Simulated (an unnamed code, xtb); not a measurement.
Relative energy of two structures of C2H5FIn

Structure X is `C[CH2][In][F]`, a doublet and structure Y is a doublet given by its coordinates. Both are isolated molecules in the gas phase, relaxed with PBE0-D3(BJ)/def2-SVP; the shapes shown needn't be the lowest conformers.

X (Å):

```xyz
9

C     0.4039   -0.8555    0.2717
C     0.0427   -1.5560    1.5581
F    -1.9298   -2.9617   -0.7558
In   -1.9762   -2.6354    1.2149
H     0.3136   -1.5227   -0.5982
H     1.4456   -0.4867    0.3100
H    -0.2396    0.0174    0.0830
H    -0.0900   -0.9080    2.4347
H     0.6911   -2.4082    1.8134
```

Y (Å):

```
atom    x (Å)    y (Å)    z (Å)
   C  -0.0177   0.5056  -1.2998
   C   0.9688  -0.6210  -1.3693
   F  -1.3321  -0.0148  -1.1084
  In  -0.3379  -2.3598  -0.7874
   H   0.1573   1.1776  -0.4463
   H  -0.0781   1.1042  -2.2216
   H   1.3892  -0.7787  -2.3710
   H   1.7853  -0.5334  -0.6381
   H  -0.7143  -2.5748   0.9350
```

Close contacts (Å): C1–C2 1.50, C1–F3 1.43, C2–In4 2.25, F3–In4 2.57, C1–H5 1.10, C1–H6 1.10, C2–H7 1.10, C2–H8 1.10, In4–H9 1.78.

Quicker runs give these differences E(Y) − E(X): GFN2-xTB +210.8 kJ/mol; HF/STO-3G +98.3 kJ/mol (at GFN2-xTB geometries); r2SCAN-D4/def2-SVP +196.0 kJ/mol (at GFN2-xTB geometries).

Question: Estimate E(Y) − E(X) at the level CCSD(T)/def2-SVP + ΔMP2/def2-TZVPP.

Answer: Calculated at CCSD(T)/def2-SVP + ΔMP2/def2-TZVPP: E(Y) − E(X) = +167.1 kJ/mol, so structure X lies lower.

Level by level:

| level | geometry | E(Y) − E(X) (kJ/mol) | departure from the last row (kJ/mol) | job, with rough time for the two |
| --- | --- | --- | --- | --- |
| GFN2-xTB | GFN2-xTB | +210.8 | +43.7 | optimisation |
| HF/STO-3G | GFN2-xTB | +98.3 | −68.8 | single point, 1.6 s |
| r2SCAN-D4/def2-SVP | GFN2-xTB | +196.0 | +28.9 | single point, 7.5 s |
| PBE0-D3(BJ)/def2-SVP | PBE0-D3(BJ)/def2-SVP | +145.4 | −21.7 | optimisation, 2.2 min |
| HF/def2-SVP | PBE0-D3(BJ)/def2-SVP | +143.0 | −24.1 | part of the CCSD(T) run |
| MP2/def2-SVP | PBE0-D3(BJ)/def2-SVP | +147.6 | −19.6 | part of the CCSD(T) run |
| CCSD(T)/def2-SVP | PBE0-D3(BJ)/def2-SVP | +148.5 | −18.6 | single point |
| CCSD(T)/def2-SVP + ΔMP2/def2-TZVPP | PBE0-D3(BJ)/def2-SVP | +167.1 |  | single point, 68 s |

The levels shown agree on the order. The largest departure from CCSD(T)/def2-SVP + ΔMP2/def2-TZVPP is that of HF/STO-3G, 68.8 kJ/mol. The last row adds to CCSD(T) the change of the MP2 difference between the two basis sets, here +18.6 kJ/mol, a large step that makes the value less sure.

With harmonic frequencies from PBE0-D3(BJ)/def2-SVP (ideal gas, rigid rotor, one conformer each, 298.15 K, 1 atm): on the last row, ΔE + ΔZPE = +159.6 kJ/mol. A mode under 50 cm⁻¹ makes harmonic enthalpies and free energies unreliable, so none is given.

Open shells are spin-unrestricted, with notable spin contamination under HF/STO-3G. The correlated steps freeze 7 core orbitals; the filled d shell of In is correlated, in a basis made for valence electrons. Atoms past krypton carry core potentials in the def2 sets, other sets are all-electron and non-relativistic, and no spin–orbit term is included. Codes used: unnamed code, xtb 6.7.1; the last row on 2 threads of Arm Neoverse V2 on a shared host.

Wall times with 9 atoms in the input: unnamed code (12 runs), 0.62 s to 2.1 min each. They ran on 2 threads of Arm Neoverse V2. The machines were shared, so the times are rough. The unnamed code was a development build.
